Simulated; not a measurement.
Species: Md71+. Configuration: [Ar] 3d10 4s2.

Method: scalar-relativistic Kohn-Sham, PBE, spin-polarised, spherical densities, point nucleus; computed with a radial shooting solver on a logarithmic mesh with Libxc functionals.

Energy parts (eV):
part                       energy
total                  -840739.53
kinetic                1067459.15
electron-nucleus      -2017180.98
Hartree                 119023.22
exchange-correlation    -10040.91

Orbitals (lengths in bohr, moments of r in powers of bohr; r(90%) holds 90 % of the orbital's charge):
orbital  occ.  eigenvalue (eV)      <r>  <1/r>  r(90%)       <r^4>
1s          2        -151573.3  0.01176  148.2  0.0221   1.158e-07
2s          2        -33251.59  0.04928  34.99  0.0774  0.00001495
2p          6        -27489.25  0.04737  27.33  0.0777  0.00001523
3s          2        -11933.87   0.1256  12.97   0.184   0.0004896
3p          6        -10344.09   0.1312  10.88   0.196   0.0006148
3d         10        -9235.404   0.1193  9.968   0.183   0.0004606
4s          2        -5934.601   0.2473  6.363   0.350    0.006575
4p          0        -5335.466   0.2614  5.580   0.373    0.008407
4d          0        -4893.807   0.2573  5.183   0.374    0.008307
4f          0        -4567.069   0.2326  4.887   0.340    0.005527
5s          0        -3546.007   0.4109  3.778   0.570     0.04785

The highest occupied level is 4s at -5934.6 eV. The density falls to 0.001 e/bohr^3 at r = 0.62 bohr.

Timing: the run behind this took 0.27 s (wall time) on one thread (processor not recorded).
